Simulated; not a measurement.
The numbers below are computed, except where a source is named.
Species: Fl XXXVI. Configuration: [Xe] 4f14 5d10 6s1 (not the ground configuration).

Code: a radial shooting solver on a logarithmic mesh with Libxc functionals. Model: scalar-relativistic Kohn-Sham, r2SCAN, spin-unpolarised, spherical densities, finite nucleus; meta-GGA in the generalised Kohn-Sham scheme; Fermi nuclear charge, rms radius 6.1 fm (estimated from 0.836 A^(1/3) + 0.57 fm).

Energy parts (hartree):
| part | energy |
|---|---|
| total | -48691.2167 |
| kinetic | 65700.1446 |
| electron-nucleus | -127623.4013 |
| Hartree | 13890.4803 |
| exchange-correlation | -658.4403 |

Orbitals (lengths in bohr, moments of r in powers of bohr; r(max) is where P^2 peaks; r(90%) holds 90 % of the orbital's charge):
\begin{tabular}{lrrrrr}
orbital & occ. & eigenvalue (hartree) & r(90%) & r(max) & <1/r> \\ \hline
1s & 2 & -7464.349 & 0.0181 & 0.005005 & 196.4 \\
2s & 2 & -1567.055 & 0.0631 & 0.03306 & 46.36 \\
2p & 6 & -1171.692 & 0.0669 & 0.03107 & 32.17 \\
3s & 2 & -451.9407 & 0.154 & 0.09609 & 16.43 \\
3p & 6 & -346.4682 & 0.172 & 0.1053 & 12.62 \\
3d & 10 & -284.8203 & 0.164 & 0.08757 & 11.30 \\
4s & 2 & -158.1220 & 0.316 & 0.2129 & 7.190 \\
4p & 6 & -123.7419 & 0.359 & 0.2395 & 5.792 \\
4d & 10 & -100.1048 & 0.377 & 0.2421 & 5.175 \\
4f & 14 & -78.76432 & 0.366 & 0.2031 & 4.814 \\
5s & 2 & -68.36860 & 0.595 & 0.4186 & 3.504 \\
5p & 6 & -56.17773 & 0.676 & 0.4759 & 2.916 \\
5d & 10 & -46.76894 & 0.739 & 0.5120 & 2.595 \\
5f & 0 & -38.01259 & 0.795 & 0.5312 & 2.332 \\
6s & 1 & -37.11998 & 1.01 & 0.7444 & 1.988 \\
6p & 0 & -31.85895 & 1.13 & 0.8422 & 1.706 \\
7s & 0 & -23.50882 & 1.54 & 1.197 & 1.266 \\
\end{tabular}

The highest occupied level is 6s at -1010.1 eV. The configuration is held as typed, so some empty levels lie below it. The electron density at the nucleus is 4.886e+07 e/bohr^3 (large components only). The density falls to 0.001 e/bohr^3 at r = 1.41 bohr. Summed over all electrons, <r^2> = 8.120 bohr^2, which gives a Langevin (diamagnetic) susceptibility term of -6.43 x 10^-6 cm^3/mol.

Timing: the calculation behind this needed 0.16 s on one thread (processor not recorded).
